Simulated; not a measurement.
Computed with an electronic-structure code on PBE0-D4/def2-TZVP structures; ΔE is electronic, products minus reactants. CCSD(T)/CBS adds triple-zeta CCSD(T) − MP2 to the extrapolated MP2 energy (def2 sets, frozen cores). This one scheme is used for every species. Functionals use def2-TZVPP. For Ti outer-core shells are correlated without core-valence functions, which leaves a few kJ/mol of doubt a bond. Scalar relativity is left out up to krypton. Each species was taken in one conformer, which may not be the lowest.

`C[N](C)[Ti]([Cl])([N](C)C)[N](C)C` + H₂O → `C[N](C)[Ti]([OH])([N](C)C)[N](C)C` + HCl  (formal hydrolysis of a Ti–Cl bond)

Task: Is it downhill or uphill in electronic energy at CCSD(T)/CBS, and by how much? (An estimate is asked.)

Result: Computed: Uphill: ΔE = +0.74 eV.

Task: What do these levels give: r2SCANh-D4, ωB97X-V, ωB97M-V, CAM-B3LYP, MP2/def2-SVP, SCS-MP2/def2-QZVPP? (Estimate.)

Result: Computed: r2SCANh-D4 0.69, ωB97X-V 0.62, ωB97M-V 0.64, CAM-B3LYP 0.55, MP2/def2-SVP 0.70, SCS-MP2/def2-QZVPP 0.78 eV.

Largest T1 diagnostic among the species: 0.022, so the coupled-cluster value is less sure than usual.

In def2-TZVPP, CCSD(T) changes the Hartree–Fock value by +0.11 eV (the triples alone add +0.07 eV) and MP2 changes it by +0.25 eV. Leaving LDA and LC-ωPBE aside and taking each functional with its dispersion term where it has one, the values, not all of them listed here, spread over 0.17 eV, from CAM-B3LYP-D4 to PBE-QIDH. At CCSD(T), def2-SVP lies −0.14 eV from the extrapolated value and def2-TZVPP −0.06 eV.

Wall-clock times of runs on species here (2 to 30 atoms): PBE0-D4/def2-TZVP vibrational analysis (2 runs), 0.8 to 1.5 s each on 2 threads; CCSD(T)/def2-TZVPP single point (4 runs), 0.25 s to 3.2 min each on 2 to 11 threads, plus one NVIDIA H100 GPU for 2 of the runs. The processor was AMD EPYC 7R13 (where recorded). Some hosts were shared, so the times are rough. The program was a development build.
